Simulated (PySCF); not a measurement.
Isomers of C5H5O2 (doublet state), one GFN2-xTB conformer each. Single-point energies are computed at B3LYP/pcH-1 (PySCF, gas phase, no added dispersion term), electronic only. GFN2-xTB treats the open shell by occupation alone, and not every SCF solution was tested for stability.

```csv
SMILES,GFN2-xTB relative energy (kcal/mol)
[H]/[C]=C(/C=O)CC=O,34.4
[CH]=C=CC(=O)OC,0.0
C#C[CH]COC=O,10.3
```

Conformers: `[H]/[C:1]=[C:2](/[CH:3]=[O:4])[CH2:5][CH:6]=[O:7]` (doublet state) with C1–C2–C3–O4 -178°, C1–C2–C5–C6 -99°, C2–C5–C6–O7 113°; `[CH:1]=[C:2]=[CH:3][C:4](=[O:5])[O:6][CH3:7]` (doublet state) with C2–C3–C4–O5 -179°, C3–C4–O6–C7 -179°; `[CH:1]#[C:2][CH:3][CH2:4][O:5][CH:6]=[O:7]` (doublet state) with C2–C3–C4–O5 126°, C3–C4–O5–C6 113°, C4–O5–C6–O7 1°.

What does B3LYP/pcH-1 give for the same structures?

| SMILES | B3LYP/pcH-1 E (Eh) | B3LYP/pcH-1 (kcal/mol) | GFN2-xTB (kcal/mol) | point group |
| --- | --- | --- | --- | --- |
| [CH]=C=CC(=O)OC | -343.91108 | 0.0 | 0.0 | near Cs |
| C#C[CH]COC=O | -343.89816 | 8.1 | 10.3 | C1 |
| [H]/[C]=C(/C=O)CC=O | -343.88371 | 17.2 | 34.4 | C1 |

Both levels put the same isomer lowest; measured from each level's own lowest isomer, the values differ by up to 17.2 kcal/mol ([H]/[C]=C(/C=O)CC=O: 34.4 against 17.2).

Run times: 3 timed runs behind this (inputs of 12 atoms) needed 38 to 42 s of wall time each, on one thread of Arm Neoverse V2 (where recorded). Some hosts were shared with other jobs.
